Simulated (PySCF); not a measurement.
## Computed structure and properties of [Pb(ox)]2+

System: [Pb(ox)]2+ (singlet); start: template (C2v). Method: PySCF 2.14.0, RKS PBE0, Pb def2-SVP with ECP60, O def2-SVP, C def2-SVP; non-relativistic Hamiltonian with scalar-relativistic core potentials where named; density fitting; no spin-orbit coupling.

Input of the relaxation:

```python
mol = gto.M(atom='''
Pb     0.00000     0.00000    -0.84994
O      1.33000    -0.00000     0.87736
O     -1.33000     0.00000     0.87736
C      0.78000    -0.00000     2.02736
C     -0.78000     0.00000     2.02736
O      1.35000    -0.00000     3.12736
O     -1.35000     0.00000     3.12736''',
    basis={'Pb': 'def2-SVP', 'O': 'def2-SVP', 'C': 'def2-SVP'},
    ecp={'Pb': 'def2-SVP'},
    charge=2, spin=0)
mf = dft.RKS(mol, xc='PBE0')
mf.grids.atom_grid = (50, 194)
mf = mf.density_fit()  # fitting sets: Pb def2-universal-JKFIT, O def2-universal-JKFIT, C def2-universal-JKFIT
mf.conv_tol = 1e-08; mf.max_cycle = 55
mf.kernel(dm0)  # dm0: converged density of the start geometry
# quasi-Newton relaxation in Cartesian coordinates to a largest gradient under 0.00045 Eh/bohr, steps kept in the point group
```

Run from Python with OMP_NUM_THREADS=2; the lines above give its settings. Where DIIS fails, smearing, a level shift and second-order steps follow.
It took 2 min on 2 threads of Arm Neoverse V2 (shared host), from the converged density of the start.

Course of the relaxation:

| step | energy above end (eV) | largest force component within the symmetry (eV/Å) |
| --- | --- | --- |
| 0 | 7.6074 | 10.291 |
| 1 | 5.2794 | 7.245 |
| 2 | 2.2619 | 4.833 |
| 3 | 0.9914 | 1.988 |
| 4 | 0.7919 | 3.567 |
| 5 | 0.7281 | 3.485 |
| 6 | 0.5810 | 0.584 |
| 7 | 0.4988 | 0.783 |
| 29 | 0.0012 | 0.087 |
| 30 | 0.0006 | 0.107 |
| 31 | 0.0003 | 0.075 |
| 32 | 0.0002 | 0.062 |
| 33 | 0.0001 | 0.027 |
| 34 | 0.0000 | 0.011 |
(The steps between are left out.)

Relaxed geometry (C2v):

```xyz
7

Pb    0.0000    0.0000   -0.4495
O     1.7351    0.0000    1.1816
O    -1.7351    0.0000    1.1816
C     2.6413    0.0000    1.9559
C    -2.6413    0.0000    1.9559
O     3.5005    0.0000    2.6944
O    -3.5005    0.0000    2.6944
```

```
    contact      Å
Pb1–O2 (ox)  2.381
```

On relaxing from the template, bonds within or between ligands changed, so the formula names the start rather than the bonding at the end.

On the finer grid (75, 302):

```
HOMO                                                          : -19.92 eV
LUMO                                                          : -13.62 eV
Dipole about the centre of mass                               : 0.17 D
Set of Mulliken populations of Pb1 outside the core potential : s 3.98, p 6.32, d 10.07
D3(BJ) dispersion energy (not in the energies)                : -0.126 eV
```

```tsv
atom	Mulliken (e)	Löwdin (e)	spin (e)
Pb1	1.63	1.46	0.00
O2	-0.35	-0.14	0.00
O3	-0.35	-0.14	0.00
C4	0.47	0.27	0.00
C5	0.47	0.27	0.00
O6	0.06	0.14	0.00
O7	0.06	0.14	0.00
```

On the grid (50, 194), as all that follows. Harmonic modes: a minimum within the noise of the softest modes; lowest 29 cm⁻¹ (negative: unstable), highest 2548 cm⁻¹, zero-point energy 0.695 eV.

Rigid scan of ox along the line from its metal:

(distance to the donors' midpoint (Å), energy (eV)): (1.33, 0.360), (1.43, 0.149), (1.53, 0.035), (1.63, 0.000), (1.73, 0.031), (1.83, 0.113), (1.93, 0.231), (2.08, 0.452)

One start shape was tried, so this needn't be the lowest isomer.
